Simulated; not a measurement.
One change: `C[C@H]1[AlH][Si@@H]1C` becomes `C[SiH]1[CH2][AlH]1`.

PBE0-D4/def2-TZVP geometries, multiplicity 1.

```
                               property  `C[C@H]1[AlH][Si@@H]1C`
  HOMO energy (ωB97M-V/def2-TZVPP) / eV                    -7.74
      LUMO energy (PBE/def2-TZVPP) / eV                    -2.33
    HOMO energy (B3LYP/def2-TZVPP) / eV                    -5.61
     LUMO energy (PBE0/def2-TZVPP) / eV                    -1.57
    HOMO–LUMO gap (PBE/def2-TZVPP) / eV                     2.51
HOMO–LUMO gap (ωB97M-V/def2-TZVPP) / eV                     7.80
```

Q: What does the change do to each property? (An estimate is asked.)

A: The calculation gave: 
```json
{"property": "HOMO energy (ωB97M-V/def2-TZVPP) / eV", "`C[SiH]1[CH2][AlH]1`": "-7.74", "shift": "0.00"}
{"property": "LUMO energy (PBE/def2-TZVPP) / eV", "`C[SiH]1[CH2][AlH]1`": "-2.45", "shift": "-0.12"}
{"property": "HOMO energy (B3LYP/def2-TZVPP) / eV", "`C[SiH]1[CH2][AlH]1`": "-5.62", "shift": "-0.01"}
{"property": "LUMO energy (PBE0/def2-TZVPP) / eV", "`C[SiH]1[CH2][AlH]1`": "-1.68", "shift": "-0.11"}
{"property": "HOMO–LUMO gap (PBE/def2-TZVPP) / eV", "`C[SiH]1[CH2][AlH]1`": "2.39", "shift": "-0.12"}
{"property": "HOMO–LUMO gap (ωB97M-V/def2-TZVPP) / eV", "`C[SiH]1[CH2][AlH]1`": "7.71", "shift": "-0.09"}
```

B3LYP here is the variant with VWN-RPA as its local correlation; programs differ in this.

Positive LUMOs are unbound, so they and the gaps depend on the basis.

Wall times of runs on species here (11 to 14 atoms): PBE0-D4/def2-TZVPP single point (2 runs), 3.2 to 4.9 s each on 2 to 4 threads; B97M-V/def2-TZVPP single point, 9 s on 2 threads; PBE0-D4/def2-TZVP relaxation (2 runs), 27 to 51 s each on 2 to 4 threads; PBE0-D4/def2-TZVP vibrational analysis, 2.3 min on 2 threads. They ran on AMD EPYC 9B14 or Arm Neoverse V1. The hosts were shared with other jobs. The program was a development build.
